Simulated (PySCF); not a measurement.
PySCF input:

```python
from pyscf import gto, scf, dft

mol = gto.M(
    atom='''
    Si   -0.00516559    0.00120856    0.00336678
    O     1.38196873   -0.56400275   -0.38810617
    F    -0.70509950   -0.24960992    1.34259802
    F    -0.73754981    0.87443325   -1.01424822
    H     2.00041216   -1.12830789    0.10256634
    ''',
    basis='def2-tzvpd',
    charge=1,
    spin=0,
    verbose=4,
)

mf = dft.RKS(mol, xc='tpssh').density_fit(auxbasis='def2-universal-jkfit')
mf.grids.level = 3
mf.conv_tol = 1e-9
mf.max_cycle = 100
mf.max_memory = 1500
mf.kernel()
if not mf.converged:
    mf = mf.newton()
    mf.kernel(mf.make_rdm1())
mf.analyze()
```

Task: What final total energy does it print?

Result: -564.96983 Eh (TPSSh/def2-TZVPD).

It need not be the lowest isomer of its formula.
